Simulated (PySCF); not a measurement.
Species: C₈H₈O.
Geometry (GFN2-xTB, Å), atoms numbered from 1 in this order:
```
atom  x, y, z in Å
C1     2.4684    0.3813   -0.0794
C2     0.9946    0.1020   -0.0383
C3     0.5576   -1.1805   -0.1652
C4    -0.7707   -1.6795   -0.1562
C5    -1.9472   -1.0284   -0.0208
C6    -2.2404    0.3878    0.1588
O7    -3.4053    0.7581    0.2602
C8    -1.1683    1.3789    0.2181
C9     0.1725    1.2573    0.1361
H10    2.7812    0.8776    0.8388
H11    3.0466   -0.5313   -0.1951
H12    2.7000    1.0476   -0.9102
H13    1.3198   -1.9400   -0.2946
H14   -0.8340   -2.7553   -0.2805
H15   -2.8528   -1.6238   -0.0478
H16   -1.5659    2.3790    0.3529
H17    0.7368    2.1811    0.2134
```

The closed-shell SCF was solved with PySCF and density fitting under several settings on one GFN2-xTB geometry (grid level 2 and gas phase unless stated).

```tsv
settings	basis functions	SCF cycles	E (Eh)	HOMO (eV)	LUMO (eV)	dipole (D)
PBE0/pcSseg-1	193	16	-384.3555	-6.79	-2.23	5.05
PBE0/def2-SVPD	247	16	-384.1421	-6.82	-2.26	5.25
HSE06/3-21G	97	17	-382.3130	-6.07	-2.21	4.60
B97-2/3-21G, start guess vsap	97	14	-382.5941	-6.26	-1.90	4.64
PBE0/6-31G, IEF-PCM chloroform, grid level 3	97	14	-384.3104	-6.52	-1.79	6.63
```

Task: Estimate the rows for these settings: (1) HSE06/pcSseg-1; (2) BLYP/cc-pVDZ, grid level 3.

Result: 
```tsv
settings	basis functions	SCF cycles	E (Eh)	HOMO (eV)	LUMO (eV)	dipole (D)
HSE06/pcSseg-1	193	16	-384.3905	-6.41	-2.60	5.06
BLYP/cc-pVDZ, grid level 3	166	19	-384.7125	-4.89	-2.61	4.50
```

Task: Over all rows, what range does the HOMO–LUMO gap span?

Result: From 2.28 eV (BLYP/cc-pVDZ, grid level 3) to 4.73 eV (PBE0/6-31G, IEF-PCM chloroform, grid level 3). The functional of the narrowest has no exact exchange, that of the widest 25 % exact exchange.

Task: And the dipole moment?

Result: From 4.50 D (BLYP/cc-pVDZ, grid level 3) to 6.63 D (PBE0/6-31G, IEF-PCM chloroform, grid level 3); the largest is 1.47 times the smallest, and the median is 5.05 D.

Task: Compare two rows with the functional HSE06: HSE06/3-21G and HSE06/pcSseg-1. Which energy is lower, and by how much?

Result: HSE06/pcSseg-1 (193 functions) lies 2.0775 Eh or 1304 kcal/mol below HSE06/3-21G (97 functions).

Cycle counts include a coarse-grid stage where the run had one. The species at its GFN2-xTB geometry.

Wall times with 17 atoms in the input: B97-2/3-21G indirect spin-spin coupling, 12 s; PBE0/6-31G NMR shielding, 15 s; PBE0/pcSseg-1 NMR shielding, 20 s; HSE06/3-21G NMR shielding, 23 s; BLYP/cc-pVDZ indirect spin-spin coupling, 40 s; TDDFT PBE0/def2-SVPD, 53 s; HSE06/pcSseg-1 NMR shielding, 62 s. They ran on one thread of Arm Neoverse V1 or Intel Xeon 6975P-C. The times give a sense of scale, and aren't a controlled comparison. The hosts were shared with other jobs, which can slow a run.
